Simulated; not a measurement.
The same path of C₂H₅FO₂Si (11 atoms, charge 0, multiplicity 1) was run twice with different band settings. Lost on the way: Si2–O6, Si2–H8. Made: O6–H8.

These are results of RKS B3LYP-D4/def2-SVP, not measurements.

Relaxed end points:

```xyz
11
Properties=species:S:1:pos:R:3
O -0.523 -2.086 -1.079
Si 0.026 -0.532 -0.972
C 0.825 0.103 0.618
C -0.373 1.080 0.616
F 0.041 2.360 0.345
O -1.150 0.592 -0.458
H -1.053 -2.439 -0.354
H 0.644 -0.275 -2.289
H 0.810 -0.599 1.465
H 1.797 0.615 0.588
H -0.978 1.124 1.540
```

```xyz
11
Properties=species:S:1:pos:R:3
O -0.087 -2.516 -0.389
Si 0.783 -1.183 -0.946
C 0.535 -0.105 0.655
C -0.102 1.195 0.229
F 0.836 1.970 -0.447
O -1.131 0.865 -0.647
H -0.120 -3.242 -1.027
H -1.546 1.673 -0.982
H -0.128 -0.647 1.349
H 1.489 0.102 1.166
H -0.464 1.832 1.060
```

Common settings: movable images 9; spring 5.0 eV/Å²; start path through a guess of the saddle point; force threshold 0.05 eV/Å; end points relaxed.

| run | climbing image | optimiser | iteration limit |
| --- | --- | --- | --- |
| 1 | yes | quadratic models (default) | 58 |
| 2 | from the first iteration | fire | 60 |

(1) What does each run give, and how far can it be trusted?

Answers

(1) Run 1: converged after 18 iterations, highest image 3.112 eV above the first end. The profile has 2 maxima (images 1, 6) with wells between them (image 3): this band takes more than one step, which may be the mechanism or a detour left from its start path. Neighbouring images differ by up to 1.9 eV, so the band resolves the path poorly. A vibrational analysis at the climbing image gives one clearly imaginary mode, 1473i cm⁻¹: a first-order saddle point.
Run 2: not converged after 60 iterations, highest image 3.128 eV above the first end. The band didn't meet its force threshold, so its energies are provisional: the largest band force was still 0.13 eV/Å, and over the last iterations the top stayed at 3.13 eV.
The orbitals stay closed-shell, which can raise the energy where a bond breaks towards radicals; this wasn't checked here.

Run times: 5 timed runs behind this (1 unconverged or failed) lasted 51 s to 25 min of wall time each (median 2.3 min), on 2 threads of Arm Neoverse V1. Of these: B3LYP-D4/def2-SVP relaxation (2 runs, 11 atoms), 51 to 67 s each; B3LYP-D4/def2-SVP vibrational analysis, 2.3 min; B3LYP-D4/def2-SVP path search (11 atoms), 8.3 min. Launch command: `dft run input.yaml --threads 2 --pin off --max-ram 3072MiB --backend cpu --events-out ev --progress --plain --runs-dir out`. The times give a sense of scale, and aren't a controlled comparison. The hosts were shared, so the times are rough. The program was a development build.
